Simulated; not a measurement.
A nudged elastic band was laid between two geometries of CH$_{6}$FOPSi (11 atoms, charge 0, multiplicity 1).

Computed with RKS PBE0-D4/def2-SVP.

```
movable images  : 9
climbing image  : yes
spring          : 5.0 eV/Å²
optimiser       : quadratic models (default)
start path      : through a guess of the saddle point
force threshold : 0.05 eV/Å
iteration limit : 60
end points      : relaxed
```

First end point:

```xyz
11
Properties=species:S:1:pos:R:3
C -1.553 0.907 -0.531
O -0.656 -0.094 -0.119
Si 0.934 0.137 0.249
F 1.039 1.089 1.564
P 1.903 -1.827 0.721
H -2.479 0.427 -0.880
H -1.807 1.587 0.300
H -1.145 1.511 -1.362
H 1.623 0.866 -0.853
H 1.450 -2.387 -0.513
H 0.756 -2.273 1.446
```

Last end point:

```xyz
11
Properties=species:S:1:pos:R:3
C -1.645 1.054 -0.505
O -0.843 -0.076 -0.268
Si 0.781 -0.064 0.001
F 1.088 0.743 1.381
P 1.394 -2.214 0.117
H -2.635 0.717 -0.845
H -1.778 1.652 0.413
H -1.217 1.708 -1.286
H 1.504 0.685 -1.067
H 2.658 -1.879 0.695
H 0.758 -2.382 1.386
```

(1) What changes between the two ends?

(2) Give the energies along the band, and the barrier.

(3) What is the geometry of the highest image?

(4) What are the harmonic wavenumbers there?

Results:

(1) No bond is made or broken. The height of P5 over the plane of its neighbours goes from -0.88 to 0.88 Å.

(2) The run converged. The highest image is number 4 of 0 to 10, 22.4 kcal/mol above the first end and 22.8 kcal/mol above the last; the last end lies 0.4 kcal/mol below the first. A vibrational analysis at the climbing image gives one clearly imaginary mode, 657i cm⁻¹: a first-order saddle point.

| image | path coordinate (Å) | energy (kcal/mol) | height of P5 over the plane of its neighbours (Å) |
| --- | --- | --- | --- |
| 0 | 0.00 | 0.0 | -0.88 |
| 1 | 0.70 | 0.2 | -0.88 |
| 2 | 1.41 | 0.7 | -0.87 |
| 3 | 2.11 | 3.6 | -0.74 |
| 4 | 2.81 | 22.4 | -0.03 |
| 5 | 3.13 | 15.4 | 0.32 |
| 6 | 3.44 | 5.5 | 0.63 |
| 7 | 3.76 | 1.3 | 0.78 |
| 8 | 4.08 | -0.2 | 0.86 |
| 9 | 4.39 | -0.4 | 0.88 |
| 10 | 4.71 | -0.4 | 0.88 |

(3) 
```xyz
11
Properties=species:S:1:pos:R:3
C -1.671 1.064 -0.461
O -0.740 0.008 -0.457
Si 0.835 0.102 0.008
F 0.868 1.228 1.185
P 1.442 -1.878 0.609
H -2.683 0.638 -0.398
H -1.522 1.747 0.391
H -1.601 1.648 -1.396
H 1.806 0.572 -1.011
H 2.722 -2.367 0.326
H 0.610 -2.819 1.225
```

(4) 657i, 64, 82, 109, 181, 224, 267, 380, 480, 566, 750, 831, 847, 904, 1022, 1168, 1179, 1222, 1470, 1477, 1479, 2270, 2577, 2620, 3034, 3124, 3153 cm⁻¹.

Run time: 6.2 min on 2 threads of Intel(R) Xeon(R) 6975P-C (Granite Rapids) (shared host), peak memory 0.27 GiB.
